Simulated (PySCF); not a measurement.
Highest harmonic wavenumber (cm⁻¹) of eight silicon and germanium compounds: PBE-D3(BJ) beside B3LYP-D3(BJ), computed with PySCF for isolated molecules in the bases named; differences from unrounded values. The eight are the first of their class met in an unordered collection, after screening for sound electronic states; none was chosen by its value. Each level has its own optimised geometry.

```json
[
 {"molecule": "C₂H₁₀FNSi₂, SMILES FC[SiH2]NC[SiH3]", "basis": "def2-SVP", "B3LYP-D3(BJ)": "3592", "PBE-D3(BJ)": "3517", "difference": "-76"},
 {"molecule": "C₃H₅NOSi, SMILES O[Si@@H]1C=CC=N1", "basis": "def2-SVP", "B3LYP-D3(BJ)": "3873", "PBE-D3(BJ)": "3764", "difference": "-109"},
 {"molecule": "C₃H₁₀FNSi, SMILES CN(C)C[SiH2]F", "basis": "def2-SVP", "B3LYP-D3(BJ)": "3124", "PBE-D3(BJ)": "3063", "difference": "-60"},
 {"molecule": "C3H6GeO, SMILES O=C1[CH2][GeH2][CH2]1", "basis": "def2-SVP", "B3LYP-D3(BJ)": "3156", "PBE-D3(BJ)": "3103", "difference": "-53"},
 {"molecule": "C₂H₈O₂Si₂, SMILES C=C[Si@H](O)[SiH2]O", "basis": "def2-SVP", "B3LYP-D3(BJ)": "3849", "PBE-D3(BJ)": "3736", "difference": "-113"},
 {"molecule": "BH5O3Si, SMILES OB(O)O[SiH3]", "basis": "def2-SVP", "B3LYP-D3(BJ)": "3895", "PBE-D3(BJ)": "3789", "difference": "-106"},
 {"molecule": "Br₂H₂O₂Si, SMILES O[Si](O)(Br)Br", "basis": "def2-SVP", "B3LYP-D3(BJ)": "3855", "PBE-D3(BJ)": "3742", "difference": "-113"},
 {"molecule": "C3H9NSi2, SMILES C1[SiH2]N[SiH2]C=1C", "basis": "def2-SVP", "B3LYP-D3(BJ)": "3630", "PBE-D3(BJ)": "3563", "difference": "-67"}
]
```

PBE-D3(BJ) lies below B3LYP-D3(BJ) in 8 and above it in 0 of the eight; the mean signed difference is -87 and the largest -113 cm⁻¹.
